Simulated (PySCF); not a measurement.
Trend along the alkali metals: MC molecules

PBE0 with triple-zeta basis sets in PySCF, for the lowest determinant that a PBE0 search found; no spin–orbit coupling. De refers to high-spin ground-configuration atoms. A positive dipole means M(−)C(+).

| M | basis | state (unpaired electrons) | Re (Å) | ωe (cm⁻¹) | De (eV) | μ (D) |
| --- | --- | --- | --- | --- | --- | --- |
| Li | x2c-TZVPPall | quartet (σ ↑, π ↑↑) | 1.877 | 702 | 2.65 | -6.21 |
| Na | x2c-TZVPPall | quartet (σ ↑, π ↑↑) | 2.228 | 434 | 2.02 | -7.50 |
| K | def2-TZVPP | quartet (σ ↑, π ↑↑) | 2.547 | 355 | 2.16 | -9.12 |
| Rb | def2-TZVPP | quartet (σ ↑, π ↑↑) | 2.702 | 314 | 2.09 | -9.64 |
| Cs | x2c-TZVPPall | quartet (σ ↑, π ↑↑) | 2.708 | 311 | 2.45 | -8.73 |
| Fr | cc-pVTZ-X2C/cc-pVTZ-DK | quartet (σ ↑, π ↑↑) | 2.778 | 301 | 2.24 | -8.53 |

The shortest bond is that of LiC (1.877 Å), the longest that of FrC (2.778 Å).

The rows differ in basis set, which adds steps of its own.

Down a group the atoms grow and get heavier, so bonds lengthen and wavenumbers fall; this series shows no clear exception.

These are scalar-relativistic numbers at best; spin–orbit coupling would shift them, the dissociation energy most. States were picked by a PBE0 search and need not be the measured ground states.
